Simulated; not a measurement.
Isolated molecules relaxed with PBE0-D4/def2-TZVP; ΔE leaves out vibrations. CCSD(T)/CBS is the MP2 limit (def2-TZVPP, def2-QZVPP) plus CCSD(T) − MP2 in def2-TZVPP, frozen cores. DFT in def2-TZVPP. Each species was taken in one conformer, which may not be the lowest.

Consider the isomerisation: `CNC(=O)[SiH3]` → `CN1C[SiH]1O`.

`CNC(=O)[SiH3]`:

Cartesian coordinates in Å:
```
C -0.337 0.934 1.811
N -0.470 0.333 0.506
C 0.578 -0.194 -0.172
O 1.719 -0.207 0.257
Si 0.243 -0.959 -1.899
H -0.944 0.408 2.551
H 0.711 0.866 2.098
H -0.633 1.986 1.793
H -1.376 0.300 0.072
H -1.198 -0.860 -2.269
H 0.646 -2.384 -1.855
H 1.060 -0.222 -2.893
```

`CN1C[SiH]1O`:

Z-matrix (Å, degrees):
```
C
N 1 1.429
H 1 1.092 2 109.8
H 1 1.100 2 112.3 3 -120.2
H 1 1.096 2 111.1 3 119.2
C 2 1.491 1 123.6 3 169.1
Si 2 1.676 1 147.9 3 61.8
H 6 1.096 2 115.4 1 -38.0
H 6 1.091 2 115.4 1 95.1
O 7 1.634 2 121.1 1 -121.7
H 7 1.475 2 123.0 1 17.0
H 10 0.960 7 116.4 2 -29.4
```

```json
{"level": "revPBE-D4", "ΔE (kJ/mol)": "-28.7", "difference from CCSD(T)/CBS": "31.2"}
{"level": "r2SCAN-D4", "ΔE (kJ/mol)": "-45.0", "difference from CCSD(T)/CBS": "14.9"}
{"level": "PBE0-D4", "ΔE (kJ/mol)": "-48.1", "difference from CCSD(T)/CBS": "11.8"}
{"level": "r2SCAN0-D4", "ΔE (kJ/mol)": "-56.6", "difference from CCSD(T)/CBS": "3.3"}
{"level": "BHLYP-D4", "ΔE (kJ/mol)": "-49.1", "difference from CCSD(T)/CBS": "10.8"}
{"level": "PBE-QIDH", "ΔE (kJ/mol)": "-60.8", "difference from CCSD(T)/CBS": "-0.9"}
{"level": "BLYP", "ΔE (kJ/mol)": "-21.8", "difference from CCSD(T)/CBS": "38.1"}
{"level": "r2SCAN", "ΔE (kJ/mol)": "-44.9", "difference from CCSD(T)/CBS": "15.0"}
{"level": "r2SCAN0", "ΔE (kJ/mol)": "-56.5", "difference from CCSD(T)/CBS": "3.4"}
{"level": "LC-ωPBE", "ΔE (kJ/mol)": "-57.1", "difference from CCSD(T)/CBS": "2.8"}
{"level": "RPA@PBE/def2-TZVPP", "ΔE (kJ/mol)": "-42.4", "difference from CCSD(T)/CBS": "17.5"}
{"level": "MP2/def2-SVP", "ΔE (kJ/mol)": "-14.4", "difference from CCSD(T)/CBS": "45.5"}
{"level": "HF/def2-TZVPP", "ΔE (kJ/mol)": "-37.2", "difference from CCSD(T)/CBS": "22.7"}
{"level": "CCSD/def2-TZVPP", "ΔE (kJ/mol)": "-57.1", "difference from CCSD(T)/CBS": "2.8"}
{"level": "MP2/CBS(def2)", "ΔE (kJ/mol)": "-74.4", "difference from CCSD(T)/CBS": "-14.5"}
{"level": "CCSD/CBS(def2)", "ΔE (kJ/mol)": "-63.8", "difference from CCSD(T)/CBS": "-3.9"}
{"level": "CCSD(T)/CBS", "ΔE (kJ/mol)": "-59.9", "difference from CCSD(T)/CBS": "0"}
```

Largest T1 diagnostic among the species: 0.016.

In def2-TZVPP, CCSD(T) changes the Hartree–Fock value by −16.0 kJ/mol (the triples alone add +3.9 kJ/mol) and MP2 changes it by −30.6 kJ/mol. At CCSD(T), def2-SVP lies +59.5 kJ/mol from the extrapolated value and def2-TZVPP +6.7 kJ/mol. Leaving LDA and LC-ωPBE aside and taking each functional with its dispersion term where it has one, the values, not all of them listed here, spread over 37.4 kJ/mol, from PBE-QIDH to BLYP-D4. LDA lies −13.8 kJ/mol from PBE without D4.

CCSD(T)/CBS has its own doubt, a few kJ/mol and more with outer-core shells, so smaller differences from it don't rank the levels.

Wall times of runs on species here (12 atoms): revPBE-D4/def2-TZVPP single point (2 runs), 1.1 to 2.3 s each; PBE-D4/def2-TZVPP single point (2 runs), 1.4 to 2.7 s each; BHLYP-D4/def2-TZVPP single point (2 runs), 1.6 to 3.5 s each; r2SCAN0-D4/def2-TZVPP single point (2 runs), 2.1 to 5.5 s each; PBE0-D4/def2-TZVP relaxation (2 runs), 19 to 25 s each; PBE0-D4/def2-TZVP vibrational analysis (2 runs), 85 s to 3 min each. They ran on 4 threads of Arm Neoverse V1 or Intel Xeon 6985P-C. The hosts were shared with other jobs. The program was a development build.
